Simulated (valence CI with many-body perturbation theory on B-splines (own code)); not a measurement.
Results of a calculation; reference values are marked as such.
**Energy levels of Cn XXXII**

Method: configuration interaction combined with many-body perturbation theory (CI+MBPT): three valence electrons over a frozen Dirac-Fock core [Xe] 4f14 5d10, a basis of 8 s, 8 p, 9 d, 9 f, 6 g, 3 h, 2 i functions for each j, with the one-electron correlation potential Σ1, the two-electron term Σ2, the three-electron term Σ3, Breit, model QED; selected CI, second order for the rest (own B-spline code, finite nucleus).

The last digits are not significant, and no measured levels were compared; by estimate large intervals hold to a few tenths of a per cent, small ones and those within an open d or f shell to about a per cent. Core correlation moves these levels by up to 11000 cm⁻¹, and in measured spectra 5 to 20 % of such shifts remained as error; rates that hang on mixing are uncertain with them. The start configuration was taken from a lighter ion of the sequence.

Levels 1 to 45 of 63, with energies above the lowest level, (5f5/2^3) J=9/2. "Leading %" is the weight of the configuration and term that name the level; weights of strongly mixed levels are sums over their largest components and can fall short. In the jj column 3d3/2^4 stands for four electrons in 3d with j = 3/2.

| No. | Configuration | Term | J | E (eV) | Leading % | g | Leading jj |
| --- | --- | --- | --- | --- | --- | --- | --- |
| 1 | 5f3 | 4I° | 9/2 | 0.000 | 61 | 0.811 | 5f5/2^3 (97 %) |
| 2 | 5f3 | 2D° | 3/2 | 3.293 | 42 | 0.796 | 5f5/2^3 (97 %) |
| 3 | 5f3 | 4G° | 5/2 | 5.474 | 44 | 0.797 | 5f5/2^3 (95 %) |
| 4 | 5f3 | 4I° | 11/2 | 7.800 | 87 | 0.979 | 5f5/2^2 5f7/2 (99 %) |
| 5 | 5f3 | 2G° | 9/2 | 9.647 | 35 | 0.999 | 5f5/2^2 5f7/2 (97 %) |
| 6 | 5f3 | 4F° | 5/2 | 10.774 | 65 | 0.993 | 5f5/2^2 5f7/2 (98 %) |
| 7 | 5f3 | 4S° | 3/2 | 10.843 | 37 | 1.283 | 5f5/2^2 5f7/2 (98 %) |
| 8 | 5f3 | 2K° | 13/2 | 10.845 | 52 | 1.010 | 5f5/2^2 5f7/2 (92 %) |
| 9 | 5f3 | 2G° | 7/2 | 11.076 | 52 | 0.992 | 5f5/2^2 5f7/2 (99 %) |
| 10 | 5f3 | 4G° | 7/2 | 12.452 | 57 | 1.069 | 5f5/2^2 5f7/2 (96 %) |
| 11 | 5f3 | 2L° | 15/2 | 12.550 | 44 | 1.028 | 5f5/2^2 5f7/2 (94 %) |
| 12 | 5f3 | 4D° | 5/2 | 13.487 | 39 | 1.102 | 5f5/2^2 5f7/2 (97 %) |
| 13 | 5f3 | 4D° | 1/2 | 13.529 | 63 | 0.239 | 5f5/2^2 5f7/2 (99 %) |
| 14 | 5f3 | 4D° | 3/2 | 13.554 | 44 | 1.054 | 5f5/2^2 5f7/2 (95 %) |
| 15 | 5f3 | 2I° | 11/2 | 13.793 | 43 | 1.043 | 5f5/2^2 5f7/2 (97 %) |
| 16 | 5f3 | 2H° | 9/2 | 14.865 | 35 | 1.082 | 5f5/2^2 5f7/2 (86 %) |
| 17 | 5f2 6s | 4H | 7/2 | 15.313 | 83 | 0.704 | 5f5/2^2 6s (99 %) |
| 18 | 5f2 6s | 4H | 9/2 | 16.511 | 45 | 0.983 | 5f5/2^2 6s (97 %) |
| 19 | 5f3 | 4I° | 13/2 | 17.164 | 62 | 1.044 | 5f5/2 5f7/2^2 (93 %) |
| 20 | 5f2 6s | 4F | 3/2 | 17.423 | 73 | 0.519 | 5f5/2^2 6s (96 %) |
| 21 | 5f2 6s | 4F | 5/2 | 18.311 | 43 | 1.057 | 5f5/2^2 6s (96 %) |
| 22 | 5f3 | 2H° | 9/2 | 18.849 | 41 | 1.074 | 5f5/2 5f7/2^2 (97 %) |
| 23 | 5f3 | 4F° | 7/2 | 19.115 | 41 | 1.140 | 5f5/2 5f7/2^2 (75 %) |
| 24 | 5f3 | 4I° | 15/2 | 19.360 | 51 | 1.078 | 5f5/2 5f7/2^2 (86 %) |
| 25 | 5f3 | 2H° | 11/2 | 19.496 | 67 | 1.093 | 5f5/2 5f7/2^2 (94 %) |
| 26 | 5f3 | 4S° | 3/2 | 19.819 | 38 | 1.276 | 5f5/2 5f7/2^2 (97 %) |
| 27 | 5f3 | 4D° | 7/2 | 19.853 | 42 | 1.195 | 5f5/2 5f7/2^2 (50 %) |
| 28 | 5f3 | 2D° | 5/2 | 20.926 | 69 | 1.177 | 5f5/2 5f7/2^2 (98 %) |
| 29 | 5f3 | 4G° | 9/2 | 21.068 | 41 | 1.090 | 5f5/2 5f7/2^2 (92 %) |
| 30 | 5f3 | 2P° | 1/2 | 21.742 | 63 | 0.418 | 5f5/2 5f7/2^2 (99 %) |
| 31 | 5f3 | 4G° | 11/2 | 21.878 | 36 | 1.094 | 5f5/2 5f7/2^2 (96 %) |
| 32 | 5f3 | 2I° | 13/2 | 22.302 | 86 | 1.054 | 5f5/2 5f7/2^2 (99 %) |
| 33 | 5f3 | 2D° | 3/2 | 22.732 | 47 | 1.005 | 5f5/2 5f7/2^2 (97 %) |
| 34 | 5f3 | 2L° | 17/2 | 22.802 | 100 | 1.056 | 5f5/2 5f7/2^2 (100 %) |
| 35 | 5f3 | 2F° | 5/2 | 23.316 | 49 | 0.981 | 5f5/2 5f7/2^2 (97 %) |
| 36 | 5f2 6s | 4P | 1/2 | 23.394 | 63 | 2.245 | 5f5/2^2 6s (93 %) |
| 37 | 5f2 6s | 4H | 11/2 | 24.242 | 86 | 1.123 | 5f5/2 5f7/2 6s (98 %) |
| 38 | 5f2 6s | 4H | 9/2 | 24.590 | 51 | 1.040 | 5f5/2 5f7/2 6s (98 %) |
| 39 | 5f3 | 2F° | 7/2 | 24.698 | 37 | 1.120 | 5f5/2 5f7/2^2 (74 %) |
| 40 | 5f2 6s | 4F | 7/2 | 24.931 | 83 | 1.167 | 5f5/2 5f7/2 6s (99 %) |
| 41 | 5f3 | 2G° | 9/2 | 25.511 | 76 | 1.087 | 5f5/2 5f7/2^2 (85 %) |
| 42 | 5f2 6s | 2H | 9/2 | 25.934 | 48 | 1.072 | 5f5/2 5f7/2 6s (99 %) |
| 43 | 5f2 6s | 4F | 5/2 | 26.042 | 53 | 1.016 | 5f5/2 5f7/2 6s (96 %) |
| 44 | 5f2 6s | 2F | 7/2 | 26.556 | 42 | 0.993 | 5f5/2 5f7/2 6s (98 %) |
| 45 | 5f3 | 2F° | 7/2 | 26.570 | 54 | 1.067 | 5f5/2 5f7/2^2 (90 %) |

Where two levels of one J and parity lie close, their mixing, g and order are uncertain.

The ionisation energy to 5f2 3H_4 of the next ion comes out as 875.67 eV. All 63 levels together are meant to be complete up to 37.115 eV.

Time and hardware: the calculation behind this took 2.4 min of wall time on one thread of Arm Neoverse V2. The host was shared, so the time is rough.
